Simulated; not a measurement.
The aim was a calculation of H$_{3}$Si, charge +1, singlet, at a GFN2-xTB geometry (a state made from the parent by changing its charge) with MP2/def2-SVP.

Input for the program:
Input:
```yaml
crystal:
  periodic: [false, false, false]
  atoms:
    - {symbol: Si, position_ang: [-0.00000000, 0.00000000, 0.00000000]}
    - {symbol: H, position_ang: [-1.18042529, 2.50391117, -0.00330919]}
    - {symbol: H, position_ang: [2.75704809, -0.23056290, -0.09226321]}
    - {symbol: H, position_ang: [-1.57662281, -2.27334828, 0.09557243]}
basis:
  gaussian:
    orbitals: def2-SVP
total_charge: 1
magnetization: {spin_polarized: false}
correlation: {method: mp2}
```

What the program printed (banner, timings and long lists left out):

```
Functional definition: HF
319 factors; integrals over basis functions are off by at most 4.0e-4 eV
mean field evaluation 1: about -7885.6909 eV, gradient 5.2e0 eV
mean field evaluation 2: about -7885.6905 eV, gradient 5.2e0 eV
mean field evaluation 4: about -7885.9546 eV, gradient 7.2e-1 eV
mean field evaluation 8: about -7885.9627 eV, gradient 7.6e-6 eV
mean field evaluation 16: about -7885.9627 eV, gradient 7.3e-5 eV
mean field evaluation 32: about -7883.6455 eV, gradient 4.3e0 eV
mean field -7885.96273403 eV, -289.8037851782 hartree, gradient 7.5e-6 eV, S^2 0.000000; 2 other end points of the search recorded, 0 dependent functions left out; unrestricted orbitals would lower it
unrestricted determinant -7890.75800260 eV, -289.9800080476 hartree, S^2 1.8449
5 core orbitals not correlated
reference -7885.96273403 eV, -289.8037851782 hartree; 3, 3 occupied and 25, 25 virtual orbitals, 319 factors
second order -3.98779543 eV of doubles, -0.00000000 eV of singles
WARN: the method's energy lies above the unrestricted determinant's, so it is not that of the lowest state
Total energy: -7889.95052946 eV, -289.9503339572 hartree
```

Q: Find the mistake and give the fix.

A: Coordinates in bohr were typed under position_ang. The run ends without an error, but with the wrong result: -289.95033 Eh against -290.33874 Eh for the correct input (243.7 kcal/mol). Mend: convert them to ångström.
Input:
```diff
-    - {symbol: H, position_ang: [-1.18042529, 2.50391117, -0.00330919]}
-    - {symbol: H, position_ang: [2.75704809, -0.23056290, -0.09226321]}
-    - {symbol: H, position_ang: [-1.57662281, -2.27334828, 0.09557243]}
+    - {symbol: H, position_ang: [-0.62465416, 1.32501273, -0.00175115]}
+    - {symbol: H, position_ang: [1.45896702, -0.12200863, -0.04882359]}
+    - {symbol: H, position_ang: [-0.83431286, -1.20300410, 0.05057475]}
 basis:
```
